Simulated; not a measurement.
Ne II, 9 electrons, occupied as [He] 2s2 2p3 3s2 (not the ground configuration). Calculated with a radial shooting solver on a logarithmic mesh with Libxc functionals: scalar-relativistic Kohn-Sham, exchange-only LDA, spin-polarised, spherical densities, finite nucleus; open shells are filled with parallel spins first; Fermi nuclear charge, rms radius 3.0055 fm.

Normalised radial functions P(r) = r R(r), r in bohr:

```
   r/bohr * 2p down, o 3s down (the largest magnitude, 1.07, reaches the edge; | marks zero, & curves that meet)
  0.01038                             *o
    0.015                             * o
   0.0215                             * o
  0.03107                             |* o
  0.04453                             |* o
  0.06434                             |  *o
  0.09223                             |   o*
   0.1333                             |  o    *
    0.191                             |o           *
    0.276                          o  |                  *
   0.3955                       o     |                       *
   0.5715                     o       |                          *
   0.8191                        o    |                       *
    1.184                             |  o             *
    1.696                             |       *   o
    2.451                             |  *            o
    3.513                             *            o
    5.076                             *     o
    7.275                             *o
    10.51                             &
```

2p down (empty): eigenvalue -50.174 eV, 0 radial nodes, <r> = 0.798 bohr, 90 % of the charge inside 1.35 bohr. 3s down: eigenvalue -11.398 eV, 2 radial nodes at r = 0.212, 1.04 bohr, <r> = 2.87 bohr, 90 % of the charge inside 4.29 bohr.

Timing: the calculation behind this needed 0.12 s of wall time on one thread of Arm Neoverse N1. The host was shared with other jobs.
